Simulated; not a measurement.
The molybdenum ion Mo4+, 38 electrons, occupied as [Kr] 4d1.5 5s0.5 (fractional occupations, a model configuration). Method: scalar-relativistic Kohn-Sham, SCAN, spin-polarised, spherical densities, finite nucleus; open shells are filled with parallel spins first (spin-orbit coupling, left out, can overturn this in heavy ions); meta-GGA in the generalised Kohn-Sham scheme; Fermi nuclear charge, rms radius 4.4091 fm; computed with a radial shooting solver on a logarithmic mesh with Libxc functionals.

Unscreened Slater integrals over Kohn-Sham orbitals (eV). They are taken over the spin-up orbitals.

\begin{tabular}{lr}
integral & value \\ \hline
F0(5s,5s) & 9.7936 \\
F0(5s,4d) & 11.516 \\
G2(5s,4d) & 2.1694 \\
F0(5s,4p) & 11.996 \\
G1(5s,4p) & 1.0621 \\
F0(5s,4s) & 12.152 \\
G0(5s,4s) & 0.70912 \\
F0(4d,4d) & 16.361 \\
F2(4d,4d) & 8.3772 \\
F4(4d,4d) & 5.5402 \\
F0(4d,4p) & 18.088 \\
F2(4d,4p) & 9.0809 \\
G1(4d,4p) & 11.379 \\
G3(4d,4p) & 7.0041 \\
F0(4d,4s) & 18.663 \\
G2(4d,4s) & 8.3253 \\
F0(4p,4p) & 20.567 \\
F2(4p,4p) & 10.900 \\
F0(4p,4s) & 21.452 \\
G1(4p,4s) & 14.636 \\
F0(4s,4s) & 22.484 \\
\end{tabular}

Derived for the open shells (J is the average intra-shell exchange parameter used in DFT+U). 4d: Racah B = F2/49 - 5 F4/441 = 0.1081 eV, C = 35 F4/441 = 0.4397 eV, C/B = 4.07, F4/F2 = 0.661, J = (F2 + F4)/14 = 0.9941 eV.

Timing: the run behind this needed 0.2 s on one thread (processor not recorded).
